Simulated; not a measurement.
Consider the formal exchange of groups at the Se–C bond: `C/N=C/[SeH]` + `C=C(F)[SiH3]` → `C=C(F)[SiH2][SeH]` + `C=NC`.

Gas-phase electronic energies from the program, PBE0-D4/def2-TZVP geometries. CCSD(T)/CBS adds triple-zeta CCSD(T) − MP2 to the extrapolated MP2 energy (def2 sets, frozen cores). For Se outer-core shells are correlated without core-valence functions, which leaves a few kJ/mol of doubt a bond. Scalar relativity is left out up to krypton. Each species was taken in one conformer, which may not be the lowest.

```
            species  CCSD/def2-TZVPP energy (Eh)
      `C/N=C/[SeH]`                  -2533.79782
     `C=C(F)[SiH3]`                   -467.80078
`C=C(F)[SiH2][SeH]`                  -2867.94668
             `C=NC`                   -133.68570
```

**Question.** Work out ΔE.

**Answer.** ΔE = (-2867.94668) + (-133.68570) − (-2533.79782) − (-467.80078) = -0.03378 Eh = -88.7 kJ/mol. CCSD(T)/CBS gives -92.2 kJ/mol.

Largest T1 diagnostic among the species: 0.013.

In def2-TZVPP, CCSD(T) changes the Hartree–Fock value by +7.9 kJ/mol (the triples alone add +2.0 kJ/mol) and MP2 changes it by +7.4 kJ/mol. From PBE to PBE0 (25 % exact exchange), in def2-TZVPP and without D4, ΔE moves by −7.6 kJ/mol.

Wall times of runs on species here (8 to 10 atoms): PBE0-D4/def2-TZVPP single point (4 runs), 1.8 to 4 s each on 2 to 4 threads; PBE0-D4/def2-TZVP vibrational analysis (2 runs), 58 to 94 s each on 2 threads. They ran on Arm Neoverse V1 or Arm Neoverse V2 (where recorded). Some hosts were shared, so the times are rough. The program was a development build.
